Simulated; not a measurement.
Results of a calculation; reference values are marked as such.
Excited configurations of Ac2+: one electron is placed in a higher orbital outside [Rn]. The ground configuration is [Rn] 7s1. Code: a radial shooting solver on a logarithmic mesh with Libxc functionals. Model: Dirac Kohn-Sham, PBE, spin-unpolarised, spherical densities, finite nucleus; open shells fill j = l - 1/2 first; Fermi nuclear charge, rms radius 5.6697 fm. Excitation = E - E(ground); binding = E(ion) - E, where the ion is the core of charge +3; n* = 3/sqrt(2 binding) in atomic units, and the quantum defect is n - n*.

[
 {"outer orbital": "5f5/2", "excitation (eV)": "2.178", "binding (eV)": "15.312", "n*": "2.828", "quantum defect": "2.172"},
 {"outer orbital": "6d3/2", "excitation (eV)": "0.134", "binding (eV)": "17.356", "n*": "2.656", "quantum defect": "3.344"},
 {"outer orbital": "6f5/2", "excitation (eV)": "10.014", "binding (eV)": "7.476", "n*": "4.047", "quantum defect": "1.953"},
 {"outer orbital": "7p1/2", "excitation (eV)": "3.563", "binding (eV)": "13.927", "n*": "2.965", "quantum defect": "4.035"},
 {"outer orbital": "7d3/2", "excitation (eV)": "8.796", "binding (eV)": "8.694", "n*": "3.753", "quantum defect": "3.247"},
 {"outer orbital": "7f5/2", "excitation (eV)": "12.501", "binding (eV)": "4.989", "n*": "4.954", "quantum defect": "2.046"}
]

The Delta-SCF ionisation energy is 17.490 eV (NIST Atomic Spectra Database: 17.44 eV, semi-empirical). Self-interaction in the functional shifts the binding energies and quantum defects, so they are the method's values and not measured ones. Spin polarisation and multiplet splitting are left out, so open shells lie too high by an amount that depends on their filling.

Beside tabulated values, note that spin-unpolarised runs miss the spin-polarisation part of the exchange energy of open shells.

Run times: 8 timed runs behind this took 0.22 to 0.26 s of wall time each (median 0.24 s), on one thread (processor not recorded).
